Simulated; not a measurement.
Cost and result for the atomization energy of `C[CH](Cl)[GeH2][F]` (11 atoms, 10 bonds).

```xyz
11

C    -0.643    1.085   -0.706
C    -0.663   -0.253   -0.008
Cl   -1.116   -1.573   -1.144
Ge    1.073   -0.804    0.718
F     1.555    0.468    1.817
H    -1.625    1.327   -1.118
H     0.082    1.098   -1.522
H    -0.366    1.863    0.011
H    -1.414   -0.274    0.783
H     0.979   -2.087    1.552
H     2.138   -0.850   -0.384
```

Charge 0, multiplicity 1. Correlated methods include outer-core shells of Ge, which these sets cover unevenly. Scalar relativity is left out up to krypton. All single points use the PBE0-D4/def2-TZVP geometry. It is one conformer, not always the lowest. Program: an electronic-structure code. Hardware: A = 2 threads of an AMD EPYC 7R13 on a shared host; B = 2 threads of an AMD EPYC 7R13 on a shared host and a share of an NVIDIA H100 80 GB. Times are those of one run each, without the atoms' runs, and a repeat can differ threefold. Electronic energies, without spin–orbit coupling; frozen cores. CCSD(T)/CBS adds CCSD(T) − MP2 in def2-TZVPP to the MP2 limit, and its time is that of the two runs behind it. T1 = 0.011. With those shells the extrapolation isn't a true limit. B3LYP takes the VWN-RPA correlation (the form of Gaussian; ORCA's B3LYP/G).

CCSD(T)/CBS is a level of theory with its own doubt, some kJ/mol a heavy atom from the limit and from the frozen cores, so smaller differences don't rank the functionals.

| level | functions | wall time |
| --- | --- | --- |
| CCSD(T)/def2-TZVPP [B] | 267 | 3.8 s |
| PBE-D4/def2-TZVPP (with forces) [A] | 267 | 4.9 s |
| MP2/def2-QZVPP [B] | 510 | 6 s |
| PBE0-D4/def2-TZVPP [A] | 267 | 6.5 s |
| r2SCAN-D4/def2-TZVPP (with forces) [A] | 267 | 8 s |
| B3LYP-D4/def2-TZVPP (with forces) [A] | 267 | 9.6 s |
| CCSD(T)/CBS(def2) | – | 9.8 s |
| B2PLYP/def2-TZVPP [A] | 267 | 12 s |
| ωB97X-V/def2-TZVPP [A] | 267 | 14 s |
| ωB97M-V/def2-TZVPP (with forces) [A] | 267 | 21 s |

Q: What atomization energy does each give, and how far from CCSD(T)/CBS? (Best estimate.)

A: The calculation gave: 
```tsv
level	atomization (kcal/mol)	difference from CCSD(T)/CBS	per bond
CCSD(T)/def2-TZVPP [B]	893.0	-20.7	-2.1
PBE-D4/def2-TZVPP (with forces) [A]	924.1	10.4	1.0
MP2/def2-QZVPP [B]	918.6	4.9	0.5
PBE0-D4/def2-TZVPP [A]	910.5	-3.2	-0.3
r2SCAN-D4/def2-TZVPP (with forces) [A]	913.6	-0.1	0.0
B3LYP-D4/def2-TZVPP (with forces) [A]	905.4	-8.3	-0.8
CCSD(T)/CBS(def2)	913.7	0.0	0.0
B2PLYP/def2-TZVPP [A]	898.9	-14.8	-1.5
ωB97X-V/def2-TZVPP [A]	914.4	0.7	0.1
ωB97M-V/def2-TZVPP (with forces) [A]	910.4	-3.3	-0.3
```

From PBE to PBE0 (25 % exact exchange), in def2-TZVPP and without D4, the atomization energy moves by −12.7 kcal/mol: exact exchange takes away binding that semilocal exchange gives to molecules. The D4 term adds +9.4 kcal/mol with B3LYP and +4.9 kcal/mol with PBE0; it sums over pairs of atoms, weighted by their polarisabilities, and B3LYP, whose exchange is more repulsive, gets the larger term. In def2-TZVPP, CCSD(T) changes the Hartree–Fock value by +223.7 kcal/mol (the triples alone add +13.3 kcal/mol) and MP2 changes it by +237.2 kcal/mol; breaking electron pairs costs correlation energy, which Hartree–Fock lacks.

For some Ge, Se and Sn compounds the MP2-based and the directly extrapolated limit differ by 10 to 25 kJ/mol.
